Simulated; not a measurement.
# Competing steps

Reactants: CH₈Si₂ ([CH3][SiH2][SiH3]) + HF (brackets give SMILES or just the links). Saddle points were found for several chosen steps; others may exist. Gas-phase electronic energies, without zero-point energy, by CCSD(T) at an estimated basis limit (MP2 extrapolated from triple and quadruple zeta, plus CCSD(T) − MP2 in triple zeta); the program, def2-TZVPP and QZVPP, frozen cores, on PBE0-D4/def2-TZVP structures. Extrapolation: Hartree–Fock as exp(−7.88 √X), correlation as X^−2.97. No counterpoise correction.

Question: Rank the steps by the energy of their saddle points, lowest first, and give each saddle's height above the lowest. (Judge from chemistry; the value comes from the calculation.)
A. four-centre ligand exchange, to Si₂H₅F ([F][SiH2][SiH3]) + CH₄ (breaks or loosens C–Si, F–H; forms C–H, F–Si)
B. four-centre ligand exchange, to CH₅FSi ([CH3][SiH2][F]) + SiH₄ (breaks or loosens F–H, Si–Si; forms F–Si, H–Si)

Answer: The calculation gives: B (0.00 kcal/mol), A (2.31 kcal/mol). Heights count from the lowest.

The lowest of these saddles lies at 36.64 kcal/mol relative to the separated reactants.

Question: Does the lowest of these saddles lead to the lowest end structure (the products still in contact)? (A judgement: the text doesn't fix the answer.)

Answer: Computed: Yes. Relative to the separated reactants, the ends lie at -33.89 (CH₅FSi ([CH3][SiH2][F]) + SiH₄); -31.27 (Si₂H₅F ([F][SiH2][SiH3]) + CH₄) kcal/mol.

The T1 diagnostic stays at or below 0.014.

For scale, one of the runs: CCSD(T)/def2-TZVPP, 272 basis functions, launched by `dft run in.yaml --threads 8 --pin off --events-out ev --progress --plain --max-ram 19148MiB`. Time: 100 s of wall clock on 8 CPU threads of an Arm Neoverse V1; the host was shared. Peak host memory: 6.9 GiB.
